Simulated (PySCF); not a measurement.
Compound: C4H2BrF.
Atom-mapped SMILES: `[F:1]/[CH:2]=[C:3]1[CH:4]=[C:5]\1[Br:6]` (hydrogens: H7 on C2; H8 on C4)

Method used: PBE0-D3(BJ)/def2-SVP geometry optimisation, gas phase (PySCF).

Some entries are withheld.

```
coordinate    value
     F1–C2        ?
     C2=C3        ?
     C3–C4        ?
     C4=C5  1.316 Å
    C5–Br6  1.829 Å
     C3–C5        ?
     C2–H7  1.091 Å
     C4–H8  1.086 Å
  F1–C2–C3        ?
  C2–C3–C4   152.9°
  C2–C3–C5   153.0°
  C4–C3–C5    54.1°
  C3–C4–C5        ?
 C4–C5–Br6        ?
  C3–C5–C4    63.8°
 C3–C5–Br6   147.4°
```

**Question.** Estimate the withheld lengths and angles.

**Answer.** 
- F1–C2 = 1.345 Å, drawn single (vinyl fluorine to vinylic C–F carbon); 0.05 Å above the sum of covalent radii, 1.30 Å.
- C2=C3 = 1.324 Å, drawn double (vinylic C–F carbon to fully substituted alkene carbon); 0.14 Å below the sum of covalent radii, 1.46 Å.
- C3–C4 = 1.457 Å, drawn single (fully substituted alkene carbon to alkene CH carbon); equal to the sum of covalent radii, 1.46 Å.
- C3–C5 = 1.435 Å, drawn single (both ends fully substituted alkene carbon); 0.03 Å below the sum of covalent radii, 1.46 Å.
- F1–C2–C3 = 121.8°, at the vinylic C–F carbon; the outer atoms are 2.333 Å apart.
- C3–C4–C5 = 62.1°, at the alkene CH carbon, inside a 3-membered ring; the outer atoms are 1.435 Å apart.
- C4–C5–Br6 = 148.8°, at the fully substituted alkene carbon; the outer atoms are 3.032 Å apart.

Radii are Cordero's, carbon taken as 0.76, 0.73 or 0.69 Å for four, three, and two or fewer neighbours.

No PBE0-D3(BJ)/def2-SVP frequencies stand behind this structure, so it isn't proved a minimum.

Time and hardware: the PBE0-D3(BJ)/def2-SVP geometry optimisation behind this (8 atoms in its input) needed 38 s of wall time on one thread of Arm Neoverse V1, with a peak memory of 0.44 GiB. The host was shared with other jobs.
